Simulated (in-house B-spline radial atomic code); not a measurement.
Ionisation energies with and without relativity, with size and susceptibility from the Dirac run. Dirac energy differences include first-order Breit, QED and recoil terms. NIST's values go from ground level to ground level; the uncertainty of those that are theory runs from under 0.1 % in few-electron ions to several per cent in heavy many-electron ones. Computed with a B-spline radial code for spherical atoms: non-relativistic Hartree-Fock and Dirac-Hartree-Fock, averages of the configuration (point nuclei without relativity, finite nuclei with it).

For ions that NIST doesn't list, the configuration is carried over from the isoelectronic series.

```
 ion       configuration  configuration after  ionisation non-relativistic (eV)  ionisation Dirac Breit and QED (eV)  radius at density 0.001 (bohr)  diamagnetic susceptibility (10⁻⁶ cm³/mol)
Rg6+       [Rn] 5f14 6d5        [Rn] 5f14 6d4                             86.12                                82.97                           3.074                                    -33.035
Cn6+   [Rn] 5f14 6d5 7s1        [Rn] 5f14 6d5                                 ?                                    ?                               ?                                          ?
Fl6+   [Rn] 5f14 6d6 7s2    [Rn] 5f14 6d5 7s2                                 -                                95.30                           3.226                                    -36.166
Mc6+   [Rn] 5f14 6d7 7s2    [Rn] 5f14 6d6 7s2                            104.74                                97.99                           3.183                                    -36.271
Lv6+   [Rn] 5f14 6d9 7s1    [Rn] 5f14 6d7 7s2                                 -                                    -                           3.069                                    -35.429
Ts6+  [Rn] 5f14 6d10 7s1    [Rn] 5f14 6d9 7s1                                 ?                                    ?                               ?                                          ?
Og6+  [Rn] 5f14 6d10 7s2   [Rn] 5f14 6d10 7s1                             70.94                                91.92                           3.059                                    -36.346
```

Fill in the row of Cn6+.

ionisation non-relativistic (eV): 63.39; ionisation Dirac Breit and QED (eV): 77.39; radius at density 0.001 (bohr): 3.215; diamagnetic susceptibility (10⁻⁶ cm³/mol): -34.646.

Fill in the row of Ts6+.

ionisation non-relativistic (eV): 106.64; ionisation Dirac Breit and QED (eV): 101.12; radius at density 0.001 (bohr): 3.033; diamagnetic susceptibility (10⁻⁶ cm³/mol): -35.505.

Cost: 26 timed runs behind this needed 0.11 to 2 s of wall time each (median 1.6 s), on one thread (processor not recorded).
